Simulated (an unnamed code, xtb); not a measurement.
Final energies of InI3 (drawn as [I][In]([I])[I]), multiplicity 1 in kcal/mol relative to the start "every atom displaced at random, sigma 0.10 A", each level at its own relaxed geometry (xtb for GFN2-xTB, else the unnamed code in def2-TZVP with def2 ECPs; the unnamed code runs restricted). These are local relaxations, not a global search.

The structure taken as zero, at PBE0/def2-TZVP with def2 ECPs:

```xyz
4

In    -0.0012    -0.0002     0.0017
I      2.4638    -0.5467    -0.7723
I     -0.9709    -1.0982     2.1987
I     -1.4918     1.6451    -1.4280
```
Charge 0, spin multiplicity 1.

```
start                                            ends at PBE0 as  GFN2-xTB   PBE  PBE0
--------------------------------------------  ------------------  --------  ----  ----
every atom displaced at random, sigma 0.10 A    same bonds (D3h)       0.0   0.0   0.0
positions of In1 and I3 exchanged             I[I]1[In][I]1 (Cs)      23.9  27.3  36.3
```
